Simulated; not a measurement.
The cluster NbC₈⁺, relaxed as a singlet with RKS PBE-D4/def2-SVP, starting from the GFN2-xTB geometry. Force threshold 0.02 eV/Å.

In the def2 sets Nb takes a core potential; there is no spin–orbit coupling. The restricted singlet is unstable towards broken spin symmetry in Hartree–Fock (as tested in another run); at PBE-D4/def2-SVP this wasn't settled. The relaxation made no stability test and no search for a lower SCF solution. No other spin state of charge 1 was run. The structure comes from a short search, and lower isomers may exist.

Start:

Cartesian coordinates in Å:
```
Nb -0.5646 0.9673 -3.0506
C 0.2476 -1.7127 0.5625
C -0.0615 1.4091 0.2483
C 0.2859 -1.2435 1.7818
C -0.2517 1.1353 -1.0333
C -0.2166 -0.3284 -1.5027
C 0.4352 -0.0047 2.1462
C 0.1315 1.0684 1.4658
C -0.0059 -1.2910 -0.6181
```

| step | energy (eV) | largest force component (eV/Å) | SCF passes |
| --- | --- | --- | --- |
| 1 | -9811.4467 | 4.383 | 69 |
| 2 | -9812.1771 | 1.868 | 33 |
| 3 | -9812.3866 | 1.505 | 32 |
| 4 | -9812.5157 | 1.397 | 30 |
| 5 (rejected) | -9812.4979 | 2.207 | 32 |
| 6 | -9812.6037 | 0.719 | 25 |
| 7 | -9812.6784 | 0.762 | 28 |
| 8 | -9812.6992 | 0.459 | 33 |
| 9 | -9812.7135 | 0.464 | 25 |
| 10 | -9812.7182 | 0.335 | 26 |
| 11 | -9812.7220 | 0.136 | 26 |
| 12 (rejected) | -9812.7207 | 0.263 | 28 |
| 13 | -9812.7237 | 0.053 | 29 |
| 14 | -9812.7246 | 0.077 | 28 |
| 15 | -9812.7255 | 0.094 | 28 |
| 16 | -9812.7671 | 1.089 | 40 |
| 17 (rejected) | -9812.3668 | 2.976 | 37 |
| 18 | -9812.7990 | 1.481 | 33 |
| 19 | -9812.9678 | 1.067 | 32 |
| 20 | -9813.0212 | 0.391 | 34 |
| 21 | -9813.0309 | 0.191 | 26 |
| 22 (rejected) | -9813.0235 | 0.476 | 26 |
| 23 | -9813.0366 | 0.093 | 26 |
| 24 | -9813.0391 | 0.099 | 27 |
| 25 | -9813.0402 | 0.066 | 28 |
| 26 | -9813.0409 | 0.038 | 28 |
| 27 | -9813.0409 | 0.085 | 29 |
| 28 | -9813.0410 | 0.026 | 19 |
| 29 | -9813.0411 | 0.011 | 19 |

Force components are those of the run's own axes.

End:

```xyz
9

Nb   -0.509    0.901   -2.741
C     0.217   -1.617    0.650
C    -0.074    1.635    0.233
C     0.422   -1.444    1.982
C    -0.296    1.727   -1.093
C    -0.219   -0.660   -1.620
C     0.312   -0.144    1.845
C     0.148    1.088    1.363
C     0.000   -1.485   -0.620
```

Bonds lost: C5–C6 (atoms count from 1).

No frequencies were taken in this run, so the end may be a saddle point.

Run time 34 s (4 threads of Intel Xeon on a shared host).
